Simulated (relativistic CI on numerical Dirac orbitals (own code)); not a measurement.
Sensitivity of the levels of Og87+ to α and to the nuclear radius

Calculated at this level of theory: Dirac-Coulomb-Breit CI, separate exchange-only KLI orbitals for each configuration, derivatives by finite differences, unscaled Slater integrals, QED left out (own radial code, finite nucleus).

Configuration list (outside the closed core [Ar] 3d10): 4s2.4p, 4s2.4d, 4s.4p2, 4s2.4f, 4p3, 4s.4p.4d, 4s.4p.4f, 4p.4d2. Levels of other configurations are missing.

With x = (α/α₀)² − 1 an excitation energy changes as ω = ω₀ + qx; K = 2q/ω₀ is the relative enhancement. Terms are leading LS components, so labels can repeat. The field-shift factor is F = δν/δ⟨r²⟩ for the transition from the lowest level.

Lowest level 4s2.4p 2P°_1/2.

| Level | ω₀ (cm⁻¹) | q (cm⁻¹) | F (GHz/fm²) |
| --- | --- | --- | --- |
| 4s.4p2 4P_1/2 | 1860388 | -278800 | -159000 |
| 4s2.4p 2P°_3/2 | 10738085 | 2.062e+07 | -63800 |
| 4s.4p2 4P_3/2 | 12352753 | 2.03e+07 | -220000 |
| 4s.4p2 2D_5/2 | 12501237 | 2.031e+07 | -221000 |
| 4s.4p2 2D_3/2 | 12678491 | 2.026e+07 | -214000 |
| 4s.4p2 2P_1/2 | 12705707 | 2.023e+07 | -220000 |
| 4s2.4d 2D_3/2 | 13465099 | 2.082e+07 | -68500 |
| 4p3 2P°_3/2 | 14516322 | 2.007e+07 | -369000 |
| 4s.4p.4d 4F°_3/2 | 14917304 | 2.054e+07 | -223000 |
| 4s.4p.4d 2F°_5/2 | 15066586 | 2.059e+07 | -220000 |
| 4s2.4d 2D_5/2 | 15234623 | 2.284e+07 | -61700 |
| 4s.4p.4d 4D°_1/2 | 15277610 | 2.056e+07 | -220000 |
| 4s.4p.4d 2P°_3/2 | 15322130 | 2.052e+07 | -225000 |
| 4s.4p.4d 4P°_5/2 | 16841679 | 2.249e+07 | -219000 |
| 4s.4p.4d 2F°_7/2 | 16965918 | 2.253e+07 | -218000 |
| 4s.4p.4d 2F°_5/2 | 17055858 | 2.251e+07 | -219000 |
| 4s.4p.4d 2P°_3/2 | 17077695 | 2.252e+07 | -221000 |
| 4s2.4f 2F°_5/2 | 17889304 | 2.28e+07 | -60700 |
| 4s2.4f 2F°_7/2 | 18478848 | 2.334e+07 | -61000 |
| 4s.4p.4f 4G_5/2 | 19465350 | 2.24e+07 | -218000 |
| 4s.4p.4f 2G_7/2 | 19605206 | 2.244e+07 | -218000 |
| 4s.4p.4f 2D_5/2 | 19679926 | 2.249e+07 | -218000 |
| 4s.4p.4f 4F_3/2 | 19683738 | 2.25e+07 | -218000 |

At this charge energies of transitions that change n are usually good to better than 1 %, and those within a shell (Δn = 0) to a few per cent.

Task: Which transition from the lowest level has the largest |K|?

Result: 4s2.4p 2P°_3/2 at 10738085 cm⁻¹, K = 3.84.
